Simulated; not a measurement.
Reactions of BrClH$_{2}$Sn (`[Cl][SnH2][Br]`).

Gas-phase electronic energies from the program, PBE0-D4/def2-TZVP geometries. CBS: MP2 limit from def2 TZ/QZ plus the TZ coupled-cluster correction, frozen cores. This one scheme is used for every species. DFT in def2-TZVPP. Elements past krypton have def2 core potentials. For Br, Se, Sn outer-core shells are correlated without core-valence functions, which leaves a few kJ/mol of doubt a bond. Scalar relativity is left out up to krypton. Each species was taken in one conformer, which may not be the lowest.

```tsv
reaction	CCSD(T)/CBS(def2) (kcal/mol)
`[Cl][SnH2][Br]` + `CB(F)[SiH3]` → `[F][SnH]([Cl])[Br]` + `CB[SiH3]`	21.6
`[Cl][SnH2][Br]` + `N[SiH]([SiH3])[SiH3]` → `[SiH3][SnH2][Cl]` + `N[SiH]([SiH3])Br`	-8.8
`[Cl][SnH2][Br]` + `[SiH3]C1=CC1Br` → `[Br][SnH2][Br]` + `[SiH3]C1=CC1Cl`	?
`[Cl][SnH2][Br]` + `C=C1C=C1O` → `[OH][SnH2][Br]` + `C=C1C=C1Cl`	17.0
`[Cl][SnH2][Br]` + H₂ → `[Cl][SnH3]` + HBr	?
`[Cl][SnH2][Br]` + `FCS` → `FC[S][SnH2][Cl]` + HBr	9.7
`[Cl][SnH2][Br]` + `C=C[Si](N)(N)O` → `[OH][SnH2][Cl]` + `C=C[Si](N)(N)Br`	19.2
`[Cl][SnH2][Br]` + `C[O][AlH][SeH]` → `[Cl][SnH2][SeH]` + `C[O][AlH][Br]`	-5.8
```

Q: Fill in the missing values. (An estimate is asked.)

A: Computed: `[Cl][SnH2][Br]` + `[SiH3]C1=CC1Br` → `[Br][SnH2][Br]` + `[SiH3]C1=CC1Cl`: -1.9 kcal/mol; `[Cl][SnH2][Br]` + H₂ → `[Cl][SnH3]` + HBr: +21.5 kcal/mol.

Largest T1 diagnostic: 0.013, for `C=C1C=C1O`.

Wall times of runs on species here (2 to 14 atoms): PBE0-D4/def2-TZVPP single point (24 runs), 0.05 to 7 s each on 2 to 4 threads, plus one NVIDIA H100 GPU for 2 of the runs; PBE0-D4/def2-TZVP vibrational analysis (18 runs), 0.15 s to 2.5 min each on 2 to 4 threads. They ran on various AMD EPYC, Arm Neoverse and Intel Xeon processors (where recorded). Some hosts and some GPUs were shared with other jobs. The program was a development build.
